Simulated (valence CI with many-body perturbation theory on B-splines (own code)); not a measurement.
# Basis-set convergence for Md⁶⁰⁺

Calculated by valence CI with perturbative core correlation (CI+MBPT): five valence electrons over a frozen Dirac-Fock core [Kr], radial functions for each j: 7 s, 7 p, 8 d, 6 f, 4 g, 1 h, with the one-electron correlation potential Σ1, the two-electron term Σ2, the three-electron term Σ3, Breit, model QED; selected CI, second order for the rest, scaled by the run's own slope (own B-spline code, finite nucleus).

No measured spectrum was set against this ion. As an estimate, large intervals hold to a few tenths of a per cent, small ones and those within an open d or f shell to about a per cent. Among the levels kept, up to 340 cm⁻¹ of a level comes from second order outside the variational space, and about a tenth of that is noise between levels of different J, which matters for small intervals. The list stops below the first excitations out of the core. Only levels of the ground parity were solved; by the run's estimate the other parity begins above the list, which can be wrong where configurations are misplaced.

The reference run has the lowest level (4d3/2^4 4d5/2) J=5/2 and an ionisation energy of 3928.29 eV. Its largest variational space holds 20000 state functions.

Levels are named by their leading jj configuration (3d3/2^4 stands for four electrons in 3d with j = 3/2), which in mixed levels can hold well under half, so a name can repeat and another be missing. Letters in brackets count levels of one name in rising energy.

Changed runs:
A. basis 6 s, 6 p, 5 d, 5 f, 1 g
B. basis 5 s, 5 p, 4 d, 4 f

Excitation energies of the reference run in cm⁻¹, and shifts in cm⁻¹:

```
                      Level  Reference      A      B
(4d3/2^3 4d5/2^2) J=5/2 [a]     682434   -300   -755
(4d3/2^3 4d5/2^2) J=7/2 [a]     736988   -142    +81
(4d3/2^3 4d5/2^2) J=3/2 [a]     746216   -123    +52
   (4d3/2^3 4d5/2^2) J=11/2     747935    -32    +91
    (4d3/2^3 4d5/2^2) J=9/2     773296    -67   +556
(4d3/2^3 4d5/2^2) J=5/2 [b]     792652    -22   +965
(4d3/2^3 4d5/2^2) J=7/2 [b]     811369    +16  +1028
    (4d3/2^3 4d5/2^2) J=1/2     816379    -25  +1151
(4d3/2^3 4d5/2^2) J=3/2 [b]     904661   +155  +1739
(4d3/2^2 4d5/2^3) J=5/2 [a]    1412240   -397   -913
(4d3/2^2 4d5/2^3) J=7/2 [a]    1457970   -298   -162
   (4d3/2^2 4d5/2^3) J=11/2    1463890   -196   -200
     Ionisation energy (eV)    3928.29  -0.08  -0.23
```

Time and hardware: 3 timed runs behind this needed 36 to 89 s of wall time each, on one thread of Arm Neoverse V2. The hosts were shared with other jobs.
